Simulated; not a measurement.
Bonds to the group Y in football cage [(HSn)11(YSn)O14(OH)6]2+, five-coordinate site. Gas-phase values, no solvent. Each species was relaxed from one start; no search for lower structures was made at this level. In the def2 sets, heavy atoms carry core potentials. Strings in code marks are SMILES.

The vertical electron affinity (Delta-SCF) from two functionals at the same geometries (PBE-D3(BJ)/def2-SVP), both: PBE-D3(BJ)/def2-SVP and B3LYP-D3(BJ)/def2-SVP. B3LYP has the VWN-RPA correlation part, as in Gaussian.

| species | B3LYP-D3(BJ)/def2-SVP (eV) |
|---|---|
| Y = isopropyl (football cage [(HSn)11(isopropylSn)O14(OH)6]2+, five-coordinate site) | 6.50 |
| Y = n-butyl | 6.49 |
| Y = tert-butyl (football cage [(HSn)11(tert-butylSn)O14(OH)6]2+, five-coordinate site) | 6.48 |
| Y = vinyl (football cage [(HSn)11(vinylSn)O14(OH)6]2+, five-coordinate site) | 6.55 |
| Y = allyl (football cage [(HSn)11(allylSn)O14(OH)6]2+, five-coordinate site) | 6.54 |
| Y = benzyl | 6.51 |

Q: What does PBE-D3(BJ)/def2-SVP give for each?

A: 
- Y = isopropyl (football cage [(HSn)11(isopropylSn)O14(OH)6]2+, five-coordinate site): 6.71
- Y = n-butyl: 6.71
- Y = tert-butyl (football cage [(HSn)11(tert-butylSn)O14(OH)6]2+, five-coordinate site): 6.69
- Y = vinyl (football cage [(HSn)11(vinylSn)O14(OH)6]2+, five-coordinate site): 6.76
- Y = allyl (football cage [(HSn)11(allylSn)O14(OH)6]2+, five-coordinate site): 6.75
- Y = benzyl: 6.72
Over these rows, drawn at random from the members with no instability flagged (it was tested for open shells, ions and some series alone), PBE minus B3LYP-D3(BJ): mean +0.21 eV, from +0.21 eV to +0.22 eV.
